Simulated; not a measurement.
Z-matrix (Å, degrees):
```
C
C 1 1.525
H 1 1.093 2 111.6
H 1 1.093 2 111.4 3 -119.8
H 1 1.093 2 111.5 3 120.1
Si 2 1.883 1 113.7 3 61.2
H 2 1.096 1 110.4 3 -177.8
H 2 1.095 1 110.6 3 -60.6
Sn 6 2.564 2 111.6 1 -59.6
H 6 1.491 2 110.0 1 60.6
H 6 1.490 2 110.5 1 179.5
H 9 1.711 6 110.9 2 -55.8
H 9 1.709 6 111.6 2 -175.8
H 9 1.710 6 111.8 2 63.8
```

Charge 0, multiplicity 1. Sn takes the def2 core potential.

**Question.** List the r2SCAN/def2-TZVPP orbital energies in eV. (Estimate.)

**Answer.** Computed: Occupied: -1790.91, -273.09, -273.08, -141.38, -136.74, -96.26, -96.23, -96.21, -91.53, -91.53, -91.53, -25.97, -25.96, -25.90, -25.83, -25.83, -19.98, -16.26, -13.74, -12.35, -11.49, -10.81, -9.69, -9.03, -8.60, -8.12, -7.93, -7.67, -6.83. Lowest empty: -0.45, -0.18, -0.13, 0.57, 1.09, 1.36, 1.66, 1.97.
